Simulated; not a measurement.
Basis-set series for C$_{2}$H$_{3}$ClFSi, SMILES `C=C[Si](F)Cl` radical. Charge 0, multiplicity 2. All single points use the PBE0-D4/def2-TZVP geometry. It is one conformer, not always the lowest.

Z-matrix (Å, degrees):
```
C
C 1 1.331
H 1 1.086 2 121.8
H 1 1.086 2 121.7 3 -179.3
Si 2 1.846 1 123.7 3 -4.1
H 2 1.089 1 119.4 3 -179.3
Cl 5 2.052 2 110.7 1 20.4
F 5 1.599 2 109.1 1 139.6
```

| functional | basis | functions | energy (Eh) | HOMO (eV) | LUMO (eV) |
| --- | --- | --- | --- | --- | --- |
| PBE0-D4 | def2-TZVPP | 219 | -927.24416 | -6.38 | -2.67 |
| PBE0-D4 | def2-QZVPP | 401 | -927.27776 | -6.41 | -2.72 |
| ωB97M-V | def2-TZVPP | 219 | -927.59994 | -8.11 | -1.03 |
| ωB97M-V | def2-QZVPP | 401 | -927.63176 | -8.16 | -1.12 |

Task: Give the rows for def2-SVP. (An estimate is asked.)

Result: Computed: 
| functional | basis | functions | energy (Eh) | HOMO (eV) | LUMO (eV) |
| --- | --- | --- | --- | --- | --- |
| PBE0-D4 | def2-SVP | 93 | -926.76377 | -6.28 | -2.64 |
| ωB97M-V | def2-SVP | 93 | -927.11510 | -8.00 | -0.95 |

HOMO and LUMO are taken over both spins.

Wall-clock times of runs on this molecule (8 atoms): PBE0-D4/def2-SVP single point, 1.3 s; B97M-V/def2-TZVPP single point, 11 s; PBE0-D4/def2-QZVPP single point, 12 s; PBE0-D4/def2-TZVP vibrational analysis, 80 s. They ran on 4 threads of Intel Xeon Platinum 8488C. The hosts were shared, so the times are rough. The program was a development build.
